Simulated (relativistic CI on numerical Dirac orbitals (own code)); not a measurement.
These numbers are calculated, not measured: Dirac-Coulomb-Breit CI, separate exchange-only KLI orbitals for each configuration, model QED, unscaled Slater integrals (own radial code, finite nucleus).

The strongest absorption lines from the ground level of an ion, among the configurations computed and to levels below about 5510 eV (vacuum wavelength in Å, gf): 2.3527 (3.6), 2.7526 (0.6), 2.7541 (0.54), 2.7579 (0.45), 6.4625 (1.7), 6.4756 (0.43), 16.632 (1.1), 16.802 (0.69).

Which ion is it?
A. Es80+
B. Es82+
C. Sg87+
D. Nh94+

A. Es80+ has 19 electrons and the ground level 3s2.3p6.3d 2D_3/2; the strongest line goes to 3s2.3p6.4f 2F°_5/2. The pattern of lines fixes the number of electrons, and along that sequence the line energies rise steadily with the charge (about as its square where n changes within one kind of shell, about linearly where n is kept but much faster in heavy ions where fine structure, which grows about as Z⁴, sets the gap, and irregularly where shells cross), which fixes Z. Configurations outside the model, such as inner-shell arrays, can give stronger lines. At this charge energies of transitions that change n are usually good to better than 1 %, and those within a shell (Δn = 0) to a few per cent.

LS names give the leading component of a level, which can be under half, so a name can repeat, a term be missing and a line seem to break the LS rules.

Timing: the run behind this needed 0.64 s of wall time on one thread of Intel Xeon Platinum 8375C (Ice Lake). The host was shared with other jobs, which can slow a run.
